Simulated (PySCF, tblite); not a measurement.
Isomers of C9H8F2. Method: GFN2-xTB as coded in tblite; computed harmonic values from a numerical Hessian at the method's own geometry, unscaled. The method is semi-empirical: single wavenumbers can be off by several per cent or more. One conformer each.

Electronic energies: PBE0/pcSseg-1 single points on the GFN2-xTB geometries (PySCF, gas phase).

```
                                  SMILES  electronic energy, lowest = 0 (kJ/mol)
FCC1=C(F)[C@@H]2C=C[C@@H]3[C@H]1[C@@H]32                                   115.2
                       FCc1c(F)ccc2c1CC2                                     0.0
                 FC(F)C1=C/C=C\C=C/C=C\1                                   102.5
```

Task: How do GFN2-xTB zero-point energies change the relative energies?

Result: 
```tsv
SMILES	ZPE (kJ/mol)	of it from modes above 1550 cm⁻¹	electronic (kJ/mol)	with ZPE, lowest = 0 (kJ/mol)	lowest mode (cm⁻¹)	rings
FCc1c(F)ccc2c1CC2	375.0	163.6	0.0	0.0	28	2
FC(F)C1=C/C=C\C=C/C=C\1	367.3	185.1	102.5	94.8	32	1
FCC1=C(F)[C@@H]2C=C[C@@H]3[C@H]1[C@@H]32	376.6	166.0	115.2	116.8	49	3
```

The zero-point energies span 9.3 kJ/mol, from `FC(F)C1=C/C=C\C=C/C=C\1` to `FCC1=C(F)[C@@H]2C=C[C@@H]3[C@H]1[C@@H]32`. The order is unchanged.

Task: And how do the electronic energies of GFN2-xTB itself compare?

Result: `FCc1c(F)ccc2c1CC2` 0.0; `FC(F)C1=C/C=C\C=C/C=C\1` 182.2; `FCC1=C(F)[C@@H]2C=C[C@@H]3[C@H]1[C@@H]32` 67.2 kJ/mol, lowest = 0. Against the energies above, taken from the same isomer `FCc1c(F)ccc2c1CC2`, the largest difference is 79.7 kJ/mol.

Task: What do entropy and thermal enthalpy add at 298.15 K and 1 bar (rigid rotor, harmonic oscillator, one conformer each)?

Result: 
| SMILES | point group | symmetry number | S (J/(mol K)) | H − H(0) (kJ/mol) | ZPE + H − H(0) − TS (kJ/mol) |
| --- | --- | --- | --- | --- | --- |
| FCc1c(F)ccc2c1CC2 | Cs | 1 | 406.6 | 27.42 | 281.2 |
| FC(F)C1=C/C=C\C=C/C=C\1 | C1 | 1 | 417.6 | 29.08 | 271.8 |
| FCC1=C(F)[C@@H]2C=C[C@@H]3[C@H]1[C@@H]32 | C1 | 1 | 389.0 | 25.48 | 286.1 |

Wall-clock times with 19 atoms in the input: PBE0/pcSseg-1 NMR shielding in PySCF (3 runs), 45 s to 1.9 min each. They ran on one thread of AMD EPYC 7R43. Each time covers all that its run computed. The hosts were shared with other jobs, which can slow a run.
